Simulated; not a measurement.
Species: the tennessine ion Ts74+. Configuration: [Kr] 4d7 (not the ground configuration).

All-electron calculation, Dirac Kohn-Sham, PBE, spin-unpolarised, spherical densities, point nucleus; open shells are shared between the two j in proportion to 2j + 1. Program: a radial shooting solver on a logarithmic mesh with Libxc functionals.

Energy parts (eV):
| part | energy |
|---|---|
| total | -1330486.92 |
| kinetic | 2174271.62 |
| electron-nucleus | -3706572.87 |
| Hartree | 217430.99 |
| exchange-correlation | -15616.65 |

Orbitals (lengths in bohr, moments of r in powers of bohr; r(max) is where P^2 peaks):
orbital  occ.  eigenvalue (eV)    r(max)      <r^4>
1s1/2       2        -223919.7  0.004490  4.446e-08
2s1/2       2        -50374.71   0.03119  5.135e-06
2p1/2       2        -48935.48   0.01964  2.643e-06
2p3/2       4        -34736.07   0.03279  9.546e-06
3s1/2       2        -16977.87   0.09072  0.0001830
3p1/2       2        -16374.63   0.08237  0.0001474
3p3/2       4        -12830.82    0.1071  0.0003587
3d3/2       4        -12068.11   0.08058  0.0002108
3d5/2       6        -11501.68   0.08635  0.0002598
4s1/2       2        -7800.224    0.1960   0.002814
4p1/2       2        -7528.837    0.1904   0.002642
4p3/2       4        -6332.571    0.2298   0.005152
4d3/2     2.8        -5982.226    0.2138   0.004373
4d5/2     4.2        -5785.310    0.2229   0.005047

The highest occupied level is 4d5/2 at -5785.3 eV. Summed over all electrons, <r^2> = 1.051 bohr^2, which gives a Langevin (diamagnetic) susceptibility term of -0.832 x 10^-6 cm^3/mol.

Timing: the calculation behind this took 0.09 s of wall time on one thread (processor not recorded).
